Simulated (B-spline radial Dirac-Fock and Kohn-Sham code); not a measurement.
## Cm⁴⁺: scattering cross sections and density moments

System: Cm⁴⁺ in the configuration [Rn] 5f6, inside a Watson sphere of charge -4 and radius 2.7 Å (a model of the Madelung potential; inside it an electron's potential energy is raised by 21.3 eV).

Level of theory: Dirac-Fock densities; a B-spline atomic structure program.

```
Sum of ⟨r⟩                          : 45.84 bohr
Sum of ⟨r²⟩                         : 46.15 bohr²
Sum of ⟨1/r⟩                        : 849.15 per bohr
Langevin diamagnetic susceptibility : -36.6 × 10⁻⁶ cm³/mol
Lamb shielding (α²/3)Σ⟨1/r⟩         : 15070 ppm
```

Coherent scattering is the Thomson cross section weighted by f₀², without anomalous dispersion; incoherent scattering is Klein-Nishina weighted by S. The Lamb formula is the non-relativistic shielding expression. Electron correlation is left out.

```
hν (keV)  coherent (b)  incoherent (b)  incoherent per electron (b)
       2          5155           2.440                       0.0265
       5          3807           8.135                       0.0884
      10          2373           15.41                        0.168
 17.4793          1375           22.82                        0.248
      20          1176           24.60                        0.267
     200         33.66           34.03                        0.370
     500         6.299           25.76                        0.280
    1000         1.675           19.17                        0.208
```

Incoherent scattering overtakes coherent scattering between 20 and 200 keV.

Values without a named source are computed, but for edge energies of neutral atoms, which are taken from tables.
